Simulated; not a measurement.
The numbers below are computed, except where a source is named.
B2+, 3 electrons, occupied as 1s1 2s2 (not the ground configuration). Code: a radial shooting solver on a logarithmic mesh with Libxc functionals. Model: Dirac Kohn-Sham, revPBE, spin-unpolarised, spherical densities, point nucleus.

Normalised radial functions P(r) = r R(r) (large component), r in bohr:

r	1s1/2	2s1/2
0.02963	0.5646	0.1595
0.03618	0.6671	0.1883
0.04384	0.7777	0.2191
0.05355	0.9045	0.2540
0.06489	1.0352	0.2895
0.07925	1.1763	0.3268
0.0968	1.3156	0.3616
0.1173	1.4385	0.3892
0.1433	1.5432	0.4065
0.1736	1.6076	0.4060
0.212	1.6223	0.3801
0.2569	1.5743	0.3233
0.3138	1.4529	0.2244
0.3832	1.2627	0.0819
0.4643	1.0308	-0.0929
0.5672	0.7652	-0.3026
0.6872	0.5214	-0.5109
0.8394	0.3108	-0.7061
1.017	0.1645	-0.8362
1.242	0.0710	-0.8790
1.517	0.0246	-0.8122
1.838	0.0069	-0.6615
2.245	0.0013	-0.4616
2.721	0.0002	-0.2804
3.323	0.0000	-0.1381
4.026	0.0000	-0.0559
4.918	0.0000	-0.0164

1s1/2: eigenvalue -254.65 eV, 0 radial nodes, <r> = 0.308 bohr, 90 % of the charge inside 0.549 bohr. 2s1/2: eigenvalue -37.902 eV, 1 radial node at r = 0.421 bohr, <r> = 1.45 bohr, 90 % of the charge inside 2.24 bohr.

Run time: the run behind this took 0.04 s on one thread of Arm Neoverse N1. The host was shared, so the time is rough.
